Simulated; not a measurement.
(Me)3Zr-NH-SiH3 (C₃H₁₃NSiZr). Total charge 0; triplet. Geometry PBE-D4/def2-SVP.

```xyz
19

Zr   -0.222    0.251    0.273
C    -0.146   -1.374    1.974
C    -2.249    0.981    0.848
C     0.333    2.225   -0.885
N     0.255   -1.037   -1.272
Si    1.969   -1.376   -1.380
H     0.877   -1.792    1.954
H    -0.934   -2.100    1.694
H    -0.378   -0.777    2.877
H    -2.945    0.174    1.165
H    -2.762    1.564    0.051
H    -2.113    1.666    1.725
H     0.125    3.003   -0.125
H     1.400    2.129   -1.161
H    -0.357    2.237   -1.750
H    -0.370   -1.487   -1.951
H     2.350   -2.817   -1.145
H     2.632   -0.918   -2.656
H     2.534   -0.551   -0.236
```

In the def2 sets Zr takes a core potential; there is no spin–orbit coupling. At PBE0-D4/def2-TZVP a singlet of charge 0 lies 3.15 eV below the triplet, each at its own geometry.

Question: Estimate the α-spin orbital energies around the gap (eV) with HF/def2-TZVP, PBE-D4/def2-TZVP, r2SCAN-D4/def2-TZVP, PBE0-D4/def2-TZVP, r2SCAN0-D4/def2-TZVP.

Answer: 
```json
{"orbital": "HOMO−5", "HF/def2-TZVP": "-13.25", "PBE-D4/def2-TZVP": "-7.72", "r2SCAN-D4/def2-TZVP": "-7.99", "PBE0-D4/def2-TZVP": "-9.01", "r2SCAN0-D4/def2-TZVP": "-9.20"}
{"orbital": "HOMO−4", "HF/def2-TZVP": "-12.32", "PBE-D4/def2-TZVP": "-7.30", "r2SCAN-D4/def2-TZVP": "-7.68", "PBE0-D4/def2-TZVP": "-8.76", "r2SCAN0-D4/def2-TZVP": "-9.04"}
{"orbital": "HOMO−3", "HF/def2-TZVP": "-10.37", "PBE-D4/def2-TZVP": "-6.24", "r2SCAN-D4/def2-TZVP": "-6.50", "PBE0-D4/def2-TZVP": "-7.50", "r2SCAN0-D4/def2-TZVP": "-7.75"}
{"orbital": "HOMO−2", "HF/def2-TZVP": "-9.96", "PBE-D4/def2-TZVP": "-5.91", "r2SCAN-D4/def2-TZVP": "-6.24", "PBE0-D4/def2-TZVP": "-7.21", "r2SCAN0-D4/def2-TZVP": "-7.42"}
{"orbital": "HOMO−1", "HF/def2-TZVP": "-8.97", "PBE-D4/def2-TZVP": "-5.85", "r2SCAN-D4/def2-TZVP": "-6.06", "PBE0-D4/def2-TZVP": "-7.02", "r2SCAN0-D4/def2-TZVP": "-7.16"}
{"orbital": "HOMO", "HF/def2-TZVP": "-6.80", "PBE-D4/def2-TZVP": "-3.04", "r2SCAN-D4/def2-TZVP": "-3.27", "PBE0-D4/def2-TZVP": "-4.02", "r2SCAN0-D4/def2-TZVP": "-4.22"}
{"orbital": "LUMO", "HF/def2-TZVP": "1.54", "PBE-D4/def2-TZVP": "-1.86", "r2SCAN-D4/def2-TZVP": "-1.55", "PBE0-D4/def2-TZVP": "-0.74", "r2SCAN0-D4/def2-TZVP": "-0.54"}
{"orbital": "LUMO+1", "HF/def2-TZVP": "1.79", "PBE-D4/def2-TZVP": "-1.29", "r2SCAN-D4/def2-TZVP": "-0.99", "PBE0-D4/def2-TZVP": "-0.19", "r2SCAN0-D4/def2-TZVP": "0.00"}
{"orbital": "LUMO+2", "HF/def2-TZVP": "2.27", "PBE-D4/def2-TZVP": "-0.93", "r2SCAN-D4/def2-TZVP": "-0.68", "PBE0-D4/def2-TZVP": "-0.15", "r2SCAN0-D4/def2-TZVP": "0.00"}
{"orbital": "LUMO+3", "HF/def2-TZVP": "2.46", "PBE-D4/def2-TZVP": "-0.77", "r2SCAN-D4/def2-TZVP": "-0.45", "PBE0-D4/def2-TZVP": "0.00", "r2SCAN0-D4/def2-TZVP": "0.21"}
{"orbital": "LUMO+4", "HF/def2-TZVP": "3.28", "PBE-D4/def2-TZVP": "-0.51", "r2SCAN-D4/def2-TZVP": "-0.07", "PBE0-D4/def2-TZVP": "0.17", "r2SCAN0-D4/def2-TZVP": "0.45"}
{"orbital": "LUMO+5", "HF/def2-TZVP": "3.50", "PBE-D4/def2-TZVP": "-0.14", "r2SCAN-D4/def2-TZVP": "0.38", "PBE0-D4/def2-TZVP": "0.58", "r2SCAN0-D4/def2-TZVP": "0.95"}
{"orbital": "β HOMO", "HF/def2-TZVP": "-8.33", "PBE-D4/def2-TZVP": "-5.78", "r2SCAN-D4/def2-TZVP": "-5.99", "PBE0-D4/def2-TZVP": "-6.87", "r2SCAN0-D4/def2-TZVP": "-6.85"}
{"orbital": "β LUMO", "HF/def2-TZVP": "-0.23", "PBE-D4/def2-TZVP": "-4.84", "r2SCAN-D4/def2-TZVP": "-4.63", "PBE0-D4/def2-TZVP": "-4.12", "r2SCAN0-D4/def2-TZVP": "-3.94"}
```

Cost: 5 timed runs behind this (inputs of 19 atoms) took 4.1 to 12 s of wall time each (median 8.5 s), on 4 threads of Intel Xeon 6975P-C. For example: PBE-D4/def2-TZVP single point, 4.1 s; PBE0-D4/def2-TZVP single point, 8 s; r2SCAN-D4/def2-TZVP single point, 8.5 s; r2SCAN0-D4/def2-TZVP single point, 12 s. Launch command: `dft run in.yaml --threads 4 --pin off --events-out ev --progress --plain --max-ram 4787MiB`. This isn't a like-for-like benchmark. The hosts were shared with other jobs. The program was a development build.
